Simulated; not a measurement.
Reactions of `C=C(C=N)OC`.

Calculated with an electronic-structure code (gas phase, PBE0-D4/def2-TZVP geometries, no zero-point term in ΔE). CCSD(T)/CBS is the MP2 limit (def2-TZVPP, def2-QZVPP) plus CCSD(T) − MP2 in def2-TZVPP, frozen cores. This one scheme is used for every species. Functionals use def2-TZVPP. Each species was taken in one conformer, which may not be the lowest.

```csv
reaction,CCSD(T)/CBS(def2) (kJ/mol)
`C=C(C=N)OC` + `[BH2][AlH2]` → `C=C([BH][AlH2])OC` + `C=N`,-30
`C=C(C=N)OC` + HCl → `N=CCl` + `C=COC`,27
`C=C(C=N)OC` + `N=C(N)O` → `CNC(=N)O` + `C=C(O)C=N`,-54
`C=C(C=N)OC` + H–F → `N=CF` + `C=COC`,?
`C=C(C=N)OC` + CH₄ → `C=C(C)OC` + `C=N`,?
`C=C(C=N)OC` + `C[NH][AlH][Cl]` → `C[N](C)[AlH][Cl]` + `C=C(O)C=N`,-50
```

Question: Fill in the missing values. (An estimate is asked.)

Answer: The calculation gave: `C=C(C=N)OC` + H–F → `N=CF` + `C=COC`: +24.6 kJ/mol; `C=C(C=N)OC` + CH₄ → `C=C(C)OC` + `C=N`: +14.7 kJ/mol.

Largest T1 diagnostic: 0.013, for `C=C([BH][AlH2])OC`.

Wall times of runs on species here: CCSD(T)/def2-TZVPP single point (16 runs), 0.25 s to 21 min each. They ran on 2 to 4 threads of various Arm Neoverse and Intel Xeon processors (where recorded). Some shared hosts; development build.
